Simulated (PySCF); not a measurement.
How methods differ on the ionisation energy of Cf⁵²⁺

Cf⁵²⁺ [Kr] 4d10 (1S) → Cf⁵³⁺ [Kr] 4d9 (2D), as a difference of total energies. Calculation: PySCF 2.14, in an uncontracted even-tempered set (18 s from 7.2 bohr⁻², ratio 2.5; 14 p from 9.3 bohr⁻², ratio 2.5; 9 d from 9.3 bohr⁻², ratio 2.5; 4 f from 46 bohr⁻², ratio 2.7; 3 g from 68 bohr⁻², ratio 2.7); the spin-free X2C one-electron Hamiltonian (Gaussian nucleus). Correlated levels: outer shells: [Ar] 3d10 frozen; virtual orbitals above 40 to 60 times the deepest correlated orbital energy dropped. The calculations carry no spin-orbit coupling.

```json
{"method": "UHF", "ionisation energy (eV)": "3218.2"}
{"method": "r2SCANh", "ionisation energy (eV)": "3219.4"}
{"method": "B2PLYP", "ionisation energy (eV)": "3218.3"}
{"method": "MP2 (outer shells)", "ionisation energy (eV)": "3218.7"}
{"method": "SCS-MP2 (outer shells)", "ionisation energy (eV)": "3218.6"}
```

Breit and QED terms and the two-electron picture change are absent.

The reference lies between the lowest fine-structure levels, while these numbers refer to the centres of the terms.

For comparison: 3186 ± 4 eV (theoretical estimate listed by NIST; NIST Atomic Spectra Database, ionization energies).
